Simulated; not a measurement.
Species: Hg52+. Configuration: [Ne] 3p6 3d10 4d2 (not the ground configuration). All-electron calculation, scalar-relativistic Kohn-Sham, PBE, spin-polarised, spherical densities, point nucleus; open shells are filled with parallel spins first (spin-orbit coupling, left out, can overturn this in heavy ions). Program: a radial shooting solver on a logarithmic mesh with Libxc functionals.

Normalised radial functions P(r) = r R(r), r in bohr:

r,2p down,4d up
0.001277,0.0357,0.0001
0.00144,0.0435,0.0001
0.001624,0.0530,0.0001
0.001831,0.0645,0.0002
0.002048,0.0776,0.0003
0.002309,0.0944,0.0004
0.002603,0.1149,0.0005
0.002935,0.1397,0.0007
0.003309,0.1697,0.0010
0.003731,0.2060,0.0013
0.004173,0.2465,0.0018
0.004705,0.2984,0.0025
0.005305,0.3606,0.0034
0.005981,0.4348,0.0047
0.006744,0.5229,0.0064
0.007604,0.6270,0.0088
0.008573,0.7491,0.0121
0.009589,0.8813,0.0162
0.01081,1.0441,0.0221
0.01219,1.2303,0.0301
0.01374,1.4408,0.0407
0.0155,1.6754,0.0549
0.01747,1.9326,0.0736
0.01954,2.1901,0.0964
0.02204,2.4792,0.1277
0.02484,2.7740,0.1680
0.02801,3.0633,0.2190
0.03158,3.3329,0.2828
0.03561,3.5660,0.3609
0.03983,3.7342,0.4479
0.04491,3.8441,0.5565
0.05063,3.8646,0.6798
0.05709,3.7834,0.8142
0.06437,3.5951,0.9531
0.07258,3.3039,1.0862
0.08118,2.9524,1.1923
0.09153,2.5138,1.2689
0.1032,2.0430,1.2862
0.1164,1.5761,1.2218
0.1312,1.1470,1.0561
0.1479,0.7818,0.7775
0.1668,0.4952,0.3880
0.1865,0.3003,-0.0579
0.2103,0.1608,-0.5854
0.2371,0.0777,-1.1066
0.2674,0.0334,-1.5515
0.3015,0.0126,-1.8530
0.3399,0.0041,-1.9639
0.3802,0.0012,-1.8849
0.4286,0.0003,-1.6331
0.4833,0.0001,-1.2737
0.5449,0.0000,-0.8889
0.6144,0.0000,-0.5500
0.6927,0.0000,-0.2980
0.7748,0.0000,-0.1473
0.8736,0.0000,-0.0591
0.985,0.0000,-0.0198
1.111,0.0000,-0.0054

2p down: eigenvalue -15718.8 eV, 0 radial nodes, <r> = 0.0630 bohr, 90 % of the charge inside 0.103 bohr. 4d up: eigenvalue -2682.4 eV, 1 radial node at r = 0.184 bohr, <r> = 0.346 bohr, 90 % of the charge inside 0.501 bohr.

Timing: the calculation behind this took 0.24 s of wall time on one thread of Arm Neoverse N1. The host was shared with other jobs, which can slow a run.
